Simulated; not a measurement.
A nudged elastic band was laid between two geometries of GaH₄NO (7 atoms, charge 0, multiplicity 1).

The calculation used RKS revPBE-D4/def2-SVP.

| Item | Value |
| --- | --- |
| movable images | 5 |
| climbing image | yes |
| spring | 5.0 eV/Å² |
| optimiser | quadratic models (default) |
| start path | through a guess of the saddle point |
| force threshold | 0.03 eV/Å |
| iteration limit | 60 |
| end points | relaxed |

First end point:

```xyz
7
Properties=species:S:1:pos:R:3
Ga -0.069 -0.413 0.645
N 0.353 1.154 -0.205
O -0.703 -1.780 -0.368
H -0.775 -1.548 -1.312
H 0.051 -0.642 2.183
H 0.799 1.939 0.272
H 0.343 1.291 -1.216
```

Last end point:

```xyz
7
Properties=species:S:1:pos:R:3
Ga -0.296 -0.929 0.956
N 0.211 0.683 -0.531
O -0.571 -2.126 -0.207
H 0.072 0.051 -1.338
H -0.161 -0.211 2.333
H 1.173 1.048 -0.573
H -0.428 1.484 -0.639
```

(1) Which bonds break or form, and what moves?

(2) What energy profile does the band end with?

(3) What is the geometry of the highest image?

(4) What are the harmonic wavenumbers there?

The band took 15 iterations and roughly 80 core-seconds.

## Answers

(1) Bonds broken: O3–H4. Bonds formed: N2–H4.

(2) It converged. The highest image is number 5 of 0 to 6, 142.4 kJ/mol above the first end and 27.6 kJ/mol above the last; the last end lies 114.7 kJ/mol above the first. A vibrational analysis at the climbing image gives one clearly imaginary mode, 1158i cm⁻¹: a first-order saddle point. The orbitals stay closed-shell, which can raise the energy where a bond breaks towards radicals; this wasn't checked here.

```tsv
image	path coordinate (Å)	energy (kJ/mol)	O3–H4 (Å)	N2–H4 (Å)
0	0.00	0.0	0.97	3.13
1	0.60	5.7	0.98	3.02
2	1.21	20.2	0.98	2.79
3	1.81	36.9	0.98	2.41
4	2.41	71.9	1.02	1.86
5	3.01	142.4	1.38	1.25
6	3.93	114.7	2.54	1.03
```

(3) 
```xyz
7
Properties=species:S:1:pos:R:3
Ga -0.230 -0.705 0.937
N 0.213 0.705 -0.509
O -0.422 -1.656 -0.518
H -0.062 -0.413 -0.990
H -0.229 -0.453 2.470
H 1.170 1.053 -0.658
H -0.440 1.468 -0.732
```

(4) 1158i, 369, 373, 428, 552, 638, 646, 748, 803, 1446, 1456, 1813, 1979, 3397, 3501 cm⁻¹.

The run took 45 s on 2 threads of Intel(R) Xeon(R) Platinum 8488C (Sapphire Rapids) (shared host), peak memory 0.13 GiB.
